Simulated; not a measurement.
Reactions of C2H6SeSi, SMILES `C[SiH]1C[Se]1`.

Calculated with an electronic-structure code (gas phase, PBE0-D4/def2-TZVP geometries, no zero-point term in ΔE). CCSD(T)/CBS adds triple-zeta CCSD(T) − MP2 to the extrapolated MP2 energy (def2 sets, frozen cores). This one scheme is used for every species, atoms too. Functionals use def2-TZVPP. B3LYP here is the variant with VWN-RPA as its local correlation; programs differ in this. Open shells (•) are unrestricted, without spin–orbit coupling. Spin–orbit coupling would lower the free atoms: a little for C, Si; clearly for Se. Bonds to Se are less sure, by a few kJ/mol each and by 10 to 20 or more in all where they break to atoms, as the def2 sets lack core-valence functions. Scalar relativity is left out up to krypton. One conformer a species, not always the lowest. Close contacts that the SMILES don't draw, and that count in the energies: Se···Si 2.70 Å in `C1[SiH2]C[Se]1`.

| reaction | CCSD(T)/CBS(def2) (kJ/mol) |
| --- | --- |
| `C[SiH]1C[Se]1` + H–F → `F[SiH]1C[Se]1` + CH₄ | -127 |
| `C[SiH]1C[Se]1` + SiH₄ → `[SiH3][SiH]1C[Se]1` + CH₄ | -8 |
| `C[SiH]1C[Se]1` + `CO[Si](F)(F)S` → `CO[Si](F)(F)SC` + `C1[SiH2][Se]1` | 61 |
| `C[SiH]1C[Se]1` + `N[SiH]([SiH3])S` → `[SiH3][SiH]1C[Se]1` + `C[SiH](N)S` | -12 |
| `C[SiH]1C[Se]1` → `C1[SiH2][Se]1` + `[CH2]` (triplet) | 486 |
| `C[SiH]1C[Se]1` → `C1[SiH2]C[Se]1` | ? |
| `C[SiH]1C[Se]1` → 2 C• + 6 H• + Se• + Si• | ? |
| `C[SiH]1C[Se]1` + HCl → `Cl[SiH]1C[Se]1` + CH₄ | ? |
| `C[SiH]1C[Se]1` + H₂ → `C1[SiH2][Se]1` + CH₄ | -18 |
| `C[SiH]1C[Se]1` + H₂O → `O[SiH]1C[Se]1` + CH₄ | -88 |

Question: Fill in the missing values. (Estimate.)

Answer: the program gave: `C[SiH]1C[Se]1` → `C1[SiH2]C[Se]1`: +69.0 kJ/mol; `C[SiH]1C[Se]1` → 2 C• + 6 H• + Se• + Si•: +3561.3 kJ/mol; `C[SiH]1C[Se]1` + HCl → `Cl[SiH]1C[Se]1` + CH₄: -94.0 kJ/mol.

Largest T1 diagnostic: 0.012, for Si•.

Wall-clock times of runs on species here (2 to 13 atoms): PBE0-D4/def2-TZVPP single point (18 runs), 0.05 to 6 s each on 2 to 4 threads, plus one NVIDIA H100 GPU for one of the runs; CCSD(T)/def2-TZVPP single point (18 runs), 0.1 s to 7.6 min each on 2 to 4 threads, plus one NVIDIA H100 GPU for one of the runs. They ran on various AMD EPYC, Arm Neoverse and Intel Xeon processors (where recorded). Some hosts and some GPUs were shared with other jobs. The program was a development build.
